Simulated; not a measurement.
Task: The mean radii <r> (bohr) of the occupied orbitals of an atom or ion are listed with their occupations. Method: Dirac Kohn-Sham, PBE, spin-unpolarised, spherical densities, finite nucleus; Fermi nuclear charge, rms radius of each element as measured or else 0.836 A^(1/3) + 0.57 fm; computed with a radial shooting solver on a logarithmic mesh with Libxc functionals.

| orbital | occ. | <r> |
|---|---|---|
| 1s1/2 | 2 | 0.01162 |
| 2s1/2 | 2 | 0.04784 |
| 2p1/2 | 2 | 0.03804 |
| 2p3/2 | 4 | 0.04974 |
| 3s1/2 | 2 | 0.1253 |
| 3p1/2 | 2 | 0.1169 |
| 3p3/2 | 4 | 0.1377 |
| 3d3/2 | 4 | 0.1180 |
| 3d5/2 | 6 | 0.1240 |
| 4s1/2 | 2 | 0.2700 |
| 4p1/2 | 2 | 0.2665 |
| 4p3/2 | 4 | 0.3060 |
| 4d3/2 | 4 | 0.2991 |
| 4d5/2 | 6 | 0.3102 |
| 4f5/2 | 6 | 0.2920 |
| 4f7/2 | 8 | 0.2973 |
| 5s1/2 | 2 | 0.5458 |
| 5p1/2 | 2 | 0.5605 |
| 5p3/2 | 4 | 0.6420 |
| 5d3/2 | 4 | 0.6962 |
| 5d5/2 | 6 | 0.7231 |
| 6s1/2 | 2 | 1.166 |
| 6p1/2 | 2 | 1.269 |
| 6p3/2 | 4 | 1.484 |
| 5f5/2 | 6 | 0.9379 |
| 5f7/2 | 5 | 0.9608 |

Name the element and its charge. Open shells, if any, fill j = l - 1/2 first.

Result: Z = 102, nobelium, charge +5: No5+ in [Rn] 5f11. The 1s radius gives Z: for a bare nucleus <r> = (2 gamma + 1)/(2Z) with gamma = sqrt(1 - (Z/c)^2), 0.01145 bohr for Z = 102, and screening makes it slightly larger (0.01162 here). The occupations add up to 97, and the charge is Z minus that.

Run time: the run behind this took 0.22 s of wall time on one thread (processor not recorded).
